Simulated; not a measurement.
Mn(bpy)Br2 (C₁₀H₈Br₂MnN₂). Charge 0, multiplicity 6. Geometry PBE-D4/def2-SVP; atoms count from 1.

```xyz
23

Mn   -2.448   -0.261   -0.559
N    -0.669   -1.405   -0.090
C    -0.691   -2.732    0.141
C     0.412   -3.419    0.657
C     1.570   -2.690    0.973
C     1.583   -1.308    0.762
C     0.442   -0.685    0.219
C     0.346    0.769   -0.040
C     1.459    1.632   -0.067
C     1.261    2.992   -0.327
C    -0.041    3.459   -0.572
C    -1.095    2.541   -0.549
N    -0.909    1.237   -0.271
H    -1.640   -3.245   -0.084
H     0.356   -4.506    0.816
H     2.451   -3.194    1.397
H     2.465   -0.712    1.035
H     2.472    1.238    0.092
H     2.118    3.681   -0.354
H    -0.240    4.518   -0.789
H    -2.130    2.843   -0.777
Br   -3.888   -1.182    1.114
Br   -3.185    0.429   -2.727
```

Single mean-field runs in def2-TZVP are fitted with def2-universal-jkfit.

(1) Estimate the Mulliken populations from the PBE0/def2-TZVP orbitals of the program.

(2) Where does the spin sit?

(3) And the Mayer bond orders between heavy atoms (over 0.3)?

Results:

(1) 
| atom | charge (e) | spin (α − β) | d electrons |
| --- | --- | --- | --- |
| Mn1 | 0.64 | 4.85 | 5.35 |
| N2 | -0.20 | -0.02 | – |
| C3 | -0.04 | 0.02 | – |
| C4 | -0.08 | -0.01 | – |
| C5 | -0.10 | 0.02 | – |
| C6 | -0.18 | -0.01 | – |
| C7 | 0.22 | 0.02 | – |
| C8 | 0.22 | 0.02 | – |
| C9 | -0.18 | -0.01 | – |
| C10 | -0.10 | 0.02 | – |
| C11 | -0.08 | -0.01 | – |
| C12 | -0.04 | 0.02 | – |
| N13 | -0.20 | -0.02 | – |
| H14 | 0.17 | 0.00 | – |
| H15 | 0.15 | 0.00 | – |
| H16 | 0.15 | 0.00 | – |
| H17 | 0.13 | 0.00 | – |
| H18 | 0.13 | 0.00 | – |
| H19 | 0.15 | 0.00 | – |
| H20 | 0.15 | 0.00 | – |
| H21 | 0.17 | 0.00 | – |
| Br22 | -0.54 | 0.06 | – |
| Br23 | -0.54 | 0.06 | – |
Mulliken values depend strongly on the basis.

(2) Summed by element: Mn 4.85, N -0.05, C 0.08, H 0.01, Br 0.11, of 5 unpaired in all. Largest on single atoms: Mn1 4.85, Br23 0.06, Br22 0.06.

(3) Mn1–N2 0.38 (2.17 Å); Mn1–N13 0.38 (2.17 Å); Mn1–Br22 0.80 (2.39 Å); Mn1–Br23 0.80 (2.39 Å); N2–C3 1.45 (1.35 Å); N2–C7 1.21 (1.36 Å); C3–C4 1.43 (1.40 Å); C4–C5 1.43 (1.40 Å); C5–C6 1.47 (1.40 Å); C6–C7 1.41 (1.41 Å); C7–C8 1.01 (1.48 Å); C8–C9 1.41 (1.41 Å); C8–N13 1.21 (1.36 Å); C9–C10 1.47 (1.40 Å); C10–C11 1.43 (1.40 Å); C11–C12 1.43 (1.40 Å); C12–N13 1.45 (1.35 Å).
